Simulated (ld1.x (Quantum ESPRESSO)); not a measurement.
# Sm (Z = 62): excitation energies, all-electron against TM

- Element: samarium (Sm)
- Generator: ld1.x (Quantum ESPRESSO) 7.5
- Type: norm-conserving Troullier–Martins (Kleinman–Bylander form)
- Functional: PW91
- Relativity: scalar-relativistic
- Frozen core: [Kr] 4d10
- Valence charge: 16
- Reference configuration: 4f6 5s2 5p6 5d0 6s0.5 6p0 (charge +1.5)
- Partial waves: 5p (bound): rc 1.60 bohr; 5d (bound, empty): rc 3.60 bohr; 4f (bound): rc 1.55 bohr; 5s (bound): rc 2.40 bohr
- Local potential: the s channel
- Core correction: none

Occupied shells without a wave of their own: 6s. They enter only through the test configuration that unscreens the potential.

Energies are relative to the spin-unpolarised reference configuration 4f6 5s2 5p6 5d0 6s0.5 6p0; without spin polarisation the order of configurations can differ from experiment. Not all tests gave a result: 4 of 7 tests not solved or not reliable. Left out of the table: 4f6 5s2 5p6 5d0 6s2 6p0 (solver errors, printed error -1974 eV); 4f6 5s2 5p6 5d0 6s1 6p0 (solver errors, printed error -1917 eV); 4f6 5s2 5p6 5d0 6s0 6p2 (solver errors, printed error -1958 eV); 4f6 5s2 5p6 5d0 6s1 6p1 (solver errors, printed error -1964 eV).

| valence configuration | charge | ΔE all-electron (eV) | error AE − PS (meV) |
| --- | --- | --- | --- |
| 4f6 5s2 5p6 5d0 6s0 6p0 | +2 | 6.262 | -1065 |
| 4f6 5s1 5p6 5d0 6s2 6p0 | +1 | 37.937 | +3230 |
| 4f5 5s2 5p6 5d0 6s0 6p0 | +3 | 30.198 | -1680 |

Levels in the configuration 4f5 5s2 5p6 5d0 6s0 6p0:

```
level  all-electron (eV)  pseudo (eV)
   4f            -32.518      -33.026
   5s            -71.170      -72.298
   5p            -50.072      -50.659
```

These tests converged, but a pseudo level misses the all-electron one widely, so the file describes the atom poorly there or has found another state: 4f6 5s2 5p6 5d0 6s0 6p0: empty 6s by 2.4 eV; 4f5 5s2 5p6 5d0 6s0 6p0: empty 6s by 4.4 eV. ld1.x printed “convergence not achieved” for 3 of the counted tests; their residual had stalled under 1e-8, short of the target of 1e-14. The 6s level has no wave, so the channel is fitted at the deeper level alone: the likely source of the large errors.

The potential misses its own reference levels by up to 1.9 eV, so it is not fit for use.

The calculation behind this took 3.3 s on one thread (processor not recorded).
